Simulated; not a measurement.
Reactions of `[BH2][GeH2][O][SiH2]F`.

Isolated molecules relaxed with PBE0-D4/def2-TZVP; ΔE leaves out vibrations. CCSD(T)/CBS is the MP2 limit (def2-TZVPP, def2-QZVPP) plus CCSD(T) − MP2 in def2-TZVPP, frozen cores. This one scheme is used for every species. DFT in def2-TZVPP. B3LYP here is the variant with VWN-RPA as its local correlation; programs differ in this. For Br, Ga, Ge outer-core shells are correlated without core-valence functions, which leaves a few kJ/mol of doubt a bond. Scalar relativity is left out up to krypton. Each species was taken in one conformer, which may not be the lowest.

| reaction | CCSD(T)/CBS(def2) (kJ/mol) |
| --- | --- |
| `[BH2][GeH2][O][SiH2]F` + H₂O → `[BH2][GeH2][OH]` + `O[SiH2]F` | 19 |
| `[BH2][GeH2][O][SiH2]F` + `C[SiH2]N[SiH3]` → `BN([SiH3])[SiH2]C` + `F[SiH2][O][GeH3]` | ? |
| `[BH2][GeH2][O][SiH2]F` + `C#COC` → `[BH2][GeH2][O]C` + `C#CO[SiH2]F` | ? |
| `[BH2][GeH2][O][SiH2]F` → `BO[SiH2]F` + `[GeH2]` | ? |
| `[BH2][GeH2][O][SiH2]F` + H₂ → `F[SiH2][O][GeH3]` + BH₃ | -26 |
| `[BH2][GeH2][O][SiH2]F` + `C=C[SiH2]Br` → `[BH2][GeH2][Br]` + `C=C[SiH2]O[SiH2]F` | -59 |
| `[BH2][GeH2][O][SiH2]F` + `[OH][GaH2]` → `[BH2][GaH][OH]` + `F[SiH2][O][GeH3]` | 2 |
| `[BH2][GeH2][O][SiH2]F` → `O[B](F)[GeH2][SiH3]` | -38 |
| `[BH2][GeH2][O][SiH2]F` + `CNP` → `F[SiH2]NP` + `[BH2][GeH2][O]C` | 67 |
| `[BH2][GeH2][O][SiH2]F` + `[OH][GeH3]` → `F[SiH2][O][GeH3]` + `[BH2][GeH2][OH]` | -3 |

Fill in the missing values. (Estimate.)

The calculation gave: `[BH2][GeH2][O][SiH2]F` + `C[SiH2]N[SiH3]` → `BN([SiH3])[SiH2]C` + `F[SiH2][O][GeH3]`: -141.7 kJ/mol; `[BH2][GeH2][O][SiH2]F` + `C#COC` → `[BH2][GeH2][O]C` + `C#CO[SiH2]F`: +35.2 kJ/mol; `[BH2][GeH2][O][SiH2]F` → `BO[SiH2]F` + `[GeH2]`: +61.2 kJ/mol.

Largest T1 diagnostic: 0.015, for `[OH][GaH2]`.

Wall-clock times of runs on species here (2 to 15 atoms): PBE0-D4/def2-TZVPP single point (23 runs), 0.05 to 11 s each on 2 to 4 threads, plus one NVIDIA H100 GPU for 2 of the runs; PBE0-D4/def2-TZVP vibrational analysis (19 runs), 0.15 s to 4.3 min each on 2 to 4 threads, plus one NVIDIA H100 GPU for 2 of the runs. They ran on various AMD EPYC, Arm Neoverse and Intel Xeon processors (where recorded). Some hosts and some GPUs were shared, and the program was a development build.
